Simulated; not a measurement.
Reactions of C₃H₅AlCl₂ (`C=C[CH2][Al]([Cl])[Cl]`).

Isolated molecules relaxed with PBE0-D4/def2-TZVP; ΔE leaves out vibrations. CCSD(T)/CBS adds triple-zeta CCSD(T) − MP2 to the extrapolated MP2 energy (def2 sets, frozen cores). This one scheme is used for every species. Functionals use def2-TZVPP. Elements past krypton have def2 core potentials. For Se, Te outer-core shells are correlated without core-valence functions, which leaves a few kJ/mol of doubt a bond. Scalar relativity is left out up to krypton. Each species was taken in one conformer, which may not be the lowest.

```json
{"reaction": "`C=C[CH2][Al]([Cl])[Cl]` + `C=CS` → `C=CCSC=C` + `[Cl][AlH][Cl]`", "CCSD(T)/CBS(def2) (kcal/mol)": "9.5"}
{"reaction": "`C=C[CH2][Al]([Cl])[Cl]` + `C=CCN[SiH3]` → `C=CCN([SiH3])C=C` + `[CH3][Al]([Cl])[Cl]`", "CCSD(T)/CBS(def2) (kcal/mol)": "-2.3"}
{"reaction": "`C=C[CH2][Al]([Cl])[Cl]` + H–F → `[F][Al]([Cl])[Cl]` + propene", "CCSD(T)/CBS(def2) (kcal/mol)": "-40.4"}
{"reaction": "`C=C[CH2][Al]([Cl])[Cl]` + H₂Te → `C=CC[TeH]` + `[Cl][AlH][Cl]`", "CCSD(T)/CBS(def2) (kcal/mol)": "8.2"}
{"reaction": "`C=C[CH2][Al]([Cl])[Cl]` + `O=CO` → `C=CC(=O)O` + `[CH3][Al]([Cl])[Cl]`", "CCSD(T)/CBS(def2) (kcal/mol)": "-8.2"}
{"reaction": "`C=C[CH2][Al]([Cl])[Cl]` + H₂Se → `[Cl][Al]([Cl])[SeH]` + propene", "CCSD(T)/CBS(def2) (kcal/mol)": "?"}
{"reaction": "`C=C[CH2][Al]([Cl])[Cl]` + H₂ → `[Cl][AlH][Cl]` + propene", "CCSD(T)/CBS(def2) (kcal/mol)": "?"}
{"reaction": "`C=C[CH2][Al]([Cl])[Cl]` + NH₃ → `[NH2][Al]([Cl])[Cl]` + propene", "CCSD(T)/CBS(def2) (kcal/mol)": "-21.6"}
```

Fill in the missing values. (Estimate.)

The program gave: `C=C[CH2][Al]([Cl])[Cl]` + H₂Se → `[Cl][Al]([Cl])[SeH]` + propene: -28.0 kcal/mol; `C=C[CH2][Al]([Cl])[Cl]` + H₂ → `[Cl][AlH][Cl]` + propene: -3.7 kcal/mol.

Largest T1 diagnostic: 0.016, for `O=CO`.

Wall-clock times of runs on species here (2 to 18 atoms): PBE0-D4/def2-TZVPP single point (19 runs), 0.05 to 8.5 s each on 2 to 4 threads, plus one NVIDIA H100 GPU for 2 of the runs; PBE0-D4/def2-TZVP vibrational analysis (17 runs), 0.15 s to 5 min each on 2 to 4 threads. They ran on various AMD EPYC, Arm Neoverse and Intel Xeon processors (where recorded). Some hosts and some GPUs were shared, so the times are rough. The program was a development build.
